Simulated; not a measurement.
Isolated molecules relaxed with PBE0-D4/def2-TZVP; ΔE leaves out vibrations. CCSD(T)/CBS adds triple-zeta CCSD(T) − MP2 to the extrapolated MP2 energy (def2 sets, frozen cores). This one scheme is used for every species. Functionals use def2-TZVPP. Each species was taken in one conformer, which may not be the lowest.

Reaction (ligand exchange at a B–C bond): `CB(C)CO` + CH₃SH → `CSB(C)C` + CH₃OH

`CB(C)CO`:

```xyz
14

C     0.488    1.425   -0.260
B    -0.187    0.021   -0.074
C    -1.587   -0.299   -0.696
C     0.550   -1.104    0.729
O     1.782   -0.805    1.362
H     1.404    1.314   -0.858
H    -0.135    2.167   -0.760
H     0.816    1.835    0.703
H    -1.925   -1.330   -0.575
H    -1.607   -0.047   -1.762
H    -2.336    0.359   -0.236
H     0.665   -1.968    0.047
H    -0.135   -1.473    1.506
H     2.207   -0.096    0.874
```

CH₃SH:

```xyz
6

C     0.286    0.399    0.016
S    -0.813   -0.799   -0.771
H    -0.211    0.923    0.831
H     0.546    1.124   -0.755
H     1.202   -0.072    0.372
H    -1.010   -1.575    0.306
```

`CSB(C)C`:

Z-matrix (Å, degrees):
```
C
S 1 1.807
H 1 1.089 2 111.0
H 1 1.090 2 110.9 3 -122.2
H 1 1.089 2 107.4 3 119.0
B 2 1.786 1 105.9 3 57.3
C 6 1.569 2 115.8 1 -179.9
C 6 1.570 2 122.3 1 -1.1
H 7 1.096 6 109.9 2 125.3
H 7 1.097 6 109.3 2 -119.2
H 7 1.091 6 115.2 2 2.7
H 8 1.098 6 109.2 2 -74.8
H 8 1.093 6 113.5 2 43.2
H 8 1.092 6 112.4 2 166.7
```

CH₃OH:

Cartesian coordinates in Å:
```
C 0.035 0.084 -0.344
O 0.197 0.225 1.048
H 0.540 0.930 -0.812
H -1.019 0.108 -0.647
H 0.489 -0.838 -0.727
H -0.242 -0.509 1.482
```

| level | ΔE (kcal/mol) |
| --- | --- |
| r2SCAN-D4 | -22.7 |
| r2SCAN | -22.5 |
| CCSD/def2-TZVPP | -21.8 |
| MP2/def2-QZVPP | -24.1 |

Q: What does CCSD(T)/CBS give? (Best estimate.)

A: the program gave: -22.7 kcal/mol. The listed levels differ from it by 0.0, 0.2, 0.9, -1.4 kcal/mol.

Largest T1 diagnostic among the species: 0.012.

The D4 term adds −1.1 kcal/mol with B3LYP and −0.6 kcal/mol with PBE0; it sums over pairs of atoms, weighted by their polarisabilities, and B3LYP, whose exchange is more repulsive, gets the larger term. In def2-TZVPP, CCSD(T) changes the Hartree–Fock value by −2.0 kcal/mol (the triples alone add −0.8 kcal/mol) and MP2 changes it by −3.5 kcal/mol.

B3LYP here is the variant with VWN-RPA as its local correlation; programs differ in this.

CCSD(T)/CBS has its own doubt, a few kJ/mol and more with outer-core shells, so smaller differences from it don't rank the levels.

Wall-clock times of runs on species here (6 to 14 atoms): PBE0-D4/def2-TZVPP single point (4 runs), 0.35 to 4.8 s each on 2 to 4 threads; r2SCAN-D4/def2-TZVPP single point (4 runs), 0.65 to 8 s each on 2 to 4 threads; PBE0-D4/def2-TZVP vibrational analysis (3 runs), 7.5 s to 5.2 min each on 2 to 4 threads; MP2/def2-QZVPP single point (2 runs), 43 to 49 s each on 4 threads; CCSD(T)/def2-QZVPP single point (2 runs), 14 to 87 s each on 2 to 4 threads; CCSD(T)/def2-TZVPP single point (4 runs), 1.4 s to 6.5 min each on 2 to 4 threads. They ran on Arm Neoverse N1 or Intel Xeon 6975P-C (where recorded). Some hosts were shared with other jobs. The program was a development build.
